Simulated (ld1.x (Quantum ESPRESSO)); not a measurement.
bismuth: excitation energies, all-electron against TM

* Element: bismuth
* Generator: ld1.x (Quantum ESPRESSO) 7.5
* Type: norm-conserving Troullier–Martins (Kleinman–Bylander form)
* Functional: PBE
* Relativity: scalar-relativistic
* Frozen core: [Kr] 4d10 4f14 5s2
* Valence charge: 21
* Reference configuration: 5p6 5d10 6s1.75 6p3.25
* Partial waves: 6s (bound): rc 1.40 bohr; 5p (bound): rc 1.60 bohr; 5d (bound): rc 1.50 bohr
* Local potential: all-electron potential smoothed inside 1.10 bohr (lloc = -1)
* Core correction: a·sin(br)/r model core inside 1.25 bohr

Occupied shells without a wave of their own: 6p. They enter only through the test configuration that unscreens the potential, and ld1.x also counts them in the model core charge.

Energies are relative to the spin-unpolarised reference configuration 5p6 5d10 6s1.75 6p3.25; without spin polarisation the order of configurations can differ from experiment. The frozen-core shift is the all-electron ΔE with the core orbitals held at their reference shape minus the fully relaxed ΔE.

ld1.x takes every shell without a wave as core, so the model core holds the 6p electrons as well and exchange and correlation see them twice. This cancels in the reference configuration, but the file is broken for other ones, and its errors say nothing about a proper core correction.

```json
{"valence configuration": "5p6 5d10 6s2 6p3", "charge": "0", "ΔE all-electron (eV)": "-2.487", "error AE − PS (meV)": "-161", "frozen-core shift (meV)": "-0.3"}
{"valence configuration": "5p6 5d10 6s2 6p2", "charge": "+1", "ΔE all-electron (eV)": "5.425", "error AE − PS (meV)": "-1171", "frozen-core shift (meV)": "+2.7"}
{"valence configuration": "5p6 5d10 6s2 6p1", "charge": "+2", "ΔE all-electron (eV)": "20.672", "error AE − PS (meV)": "-2854", "frozen-core shift (meV)": "+9.0"}
{"valence configuration": "5p6 5d9 6s2 6p4", "charge": "0", "ΔE all-electron (eV)": "21.720", "error AE − PS (meV)": "+694", "frozen-core shift (meV)": "+5.6"}
{"valence configuration": "5p6 5d10 6s2 6p0", "charge": "+3", "ΔE all-electron (eV)": "44.015", "error AE − PS (meV)": "-5273", "frozen-core shift (meV)": "+19"}
{"valence configuration": "5p6 5d10 6s0 6p5", "charge": "0", "ΔE all-electron (eV)": "18.014", "error AE − PS (meV)": "+1347", "frozen-core shift (meV)": "+2.0"}
{"valence configuration": "5p6 5d10 6s2 6p2.5", "charge": "+0.5", "ΔE all-electron (eV)": "0.610", "error AE − PS (meV)": "-585", "frozen-core shift (meV)": "+0.9"}
```

These tests converged, but a pseudo level misses the all-electron one widely, so the file describes the atom poorly there or has found another state: 5p6 5d10 6s2 6p1: 6p by 2.0 eV; 5p6 5d10 6s2 6p0: empty 6p by 2.8 eV. A variational frozen-core shift is positive and of second order in the change. This column holds negative values, so the frozen-core run of ld1.x carries numerical noise or an error of first order here, and the column gives no more than the rough size of the effect.

Note: ghost state, extra bound levels that the all-electron valence spectrum of the same l lacks: s at -202.9 eV. A true bound ghost makes a file unfit for plane-wave use. The potential misses its own reference levels by up to 0.7 eV.

The run behind this took 3 s (wall time) on one thread (processor not recorded).
